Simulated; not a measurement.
Reaction (redistribution): `C=C[Si](F)(F)F` + `[Cl][InH][I]` → `C=C[Si](F)(F)Cl` + `[F][InH][I]`

Gas-phase electronic energies from the program, PBE0-D4/def2-TZVP geometries. CCSD(T)/CBS is the MP2 limit (def2-TZVPP, def2-QZVPP) plus CCSD(T) − MP2 in def2-TZVPP, frozen cores. DFT in def2-TZVPP. HSE06 is defined as in plane-wave codes. def2 core potentials past Kr. For I, In outer-core shells are correlated without core-valence functions, which leaves a few kJ/mol of doubt a bond. Each species was taken in one conformer, which may not be the lowest.

CCSD(T)/CBS gives +1.14 eV.

Another level gave +1.10 eV. Which?
A. HSE06-D4/def2-TZVPP
B. LC-ωPBE/def2-TZVPP
C. revPBE-D4/def2-TZVPP
D. RPA@PBE/def2-TZVPP

A. HSE06-D4 1.10, revPBE-D4 0.93, LC-ωPBE 1.04, RPA@PBE/def2-TZVPP 1.15 eV.

Largest T1 diagnostic among the species: 0.014.

From PBE to PBE0 (25 % exact exchange), in def2-TZVPP and without D4, ΔE moves by +0.12 eV. At CCSD(T), def2-SVP lies −0.07 eV from the extrapolated value and def2-TZVPP +0.04 eV. In def2-TZVPP, CCSD(T) changes the Hartree–Fock value by −0.18 eV (the triples alone add −0.04 eV) and MP2 changes it by −0.18 eV.

CCSD(T)/CBS has its own doubt, a few kJ/mol and more with outer-core shells, so smaller differences from it don't rank the levels.

Wall times of runs on species here (4 to 9 atoms): revPBE-D4/def2-TZVPP single point (4 runs), 1 to 1.9 s each; PBE0-D4/def2-TZVP vibrational analysis (4 runs), 28 s to 2.5 min each. They ran on 2 to 4 threads of Intel Xeon Platinum 8259CL (where recorded). Some hosts were shared with other jobs. The program was a development build.
